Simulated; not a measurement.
Reactions of FH₆NOSiSn (`[NH2][SnH]([OH])[SiH2]F`).

Computed with an electronic-structure code on PBE0-D4/def2-TZVP structures; ΔE is electronic, products minus reactants. CCSD(T)/CBS adds triple-zeta CCSD(T) − MP2 to the extrapolated MP2 energy (def2 sets, frozen cores). This one scheme is used for every species. DFT in def2-TZVPP. B3LYP here is the variant with VWN-RPA as its local correlation; programs differ in this. Elements past krypton have def2 core potentials. For Ga, Sn outer-core shells are correlated without core-valence functions, which leaves a few kJ/mol of doubt a bond. Scalar relativity is left out up to krypton. Each species was taken in one conformer, which may not be the lowest.

```
                                                                             reaction  HF/CBS(def2) (kJ/mol)  B3LYP-D4 (kJ/mol)
                     `[NH2][SnH]([OH])[SiH2]F` + HCl → `[OH][SnH]([Cl])[SiH2]F` + NH₃                   -114               -105
    `[NH2][SnH]([OH])[SiH2]F` + `FC1C=NC1` → `F[SiH2]C1C=NC1` + `[NH2][SnH]([OH])[F]`                   -143               -136
  `[NH2][SnH]([OH])[SiH2]F` + `CO[SiH3]` → `F[SiH2]O[SiH3]` + `[CH3][SnH]([NH2])[OH]`                   -219               -195
`[NH2][SnH]([OH])[SiH2]F` + `[CH3][GaH2]` → `[CH3][SnH]([NH2])[OH]` + `F[SiH2][GaH2]`                      5                 10
                         `[NH2][SnH]([OH])[SiH2]F` → `[NH2][SnH]([OH])[F]` + `[SiH2]`                    285                303
         `[NH2][SnH]([OH])[SiH2]F` + `[SiH3]S` → `F[SiH2]S[SiH3]` + `[NH2][SnH2][OH]`                    -56                -46
                  `[NH2][SnH]([OH])[SiH2]F` + H–F → `[NH2][SnH]([OH])[F]` + `F[SiH3]`                    -88                -58
                 `[NH2][SnH]([OH])[SiH2]F` + HCl → `[NH2][SnH]([OH])[Cl]` + `F[SiH3]`                   -117                -88
                 `[NH2][SnH]([OH])[SiH2]F` + `NBO` → `NBO[SiH2]F` + `[NH2][SnH2][OH]`                   -123                -91
  `[NH2][SnH]([OH])[SiH2]F` + `FC[SiH2]F` → `FC[SiH2][SiH2]F` + `[NH2][SnH]([OH])[F]`                     86                 80
```

Give the CCSD(T)/CBS values in the same order. (Best estimate.)

The program gave: -100, -148, -212, 7, 305, -51, -56, -91, -95, 81 kJ/mol.

Largest T1 diagnostic: 0.014, for `[SiH2]`.

Wall times of runs on species here (2 to 12 atoms): PBE0-D4/def2-TZVPP single point (23 runs), 0.15 to 7.5 s each on 2 to 4 threads; B3LYP-D4/def2-TZVPP single point (23 runs), 0.25 to 18 s each on 2 to 4 threads; PBE0-D4/def2-TZVP relaxation (23 runs), 0.65 s to 2 min each on 2 to 4 threads, plus one NVIDIA H100 GPU for one of the runs; CCSD(T)/def2-TZVPP single point (23 runs), 0.25 s to 6 min each on 2 to 4 threads, plus one NVIDIA H100 GPU for 2 of the runs; PBE0-D4/def2-TZVP vibrational analysis (18 runs), 0.9 s to 8.5 min each on 2 to 4 threads. They ran on various AMD EPYC, Arm Neoverse and Intel Xeon processors (where recorded). Some hosts and some GPUs were shared, and the program was a development build.
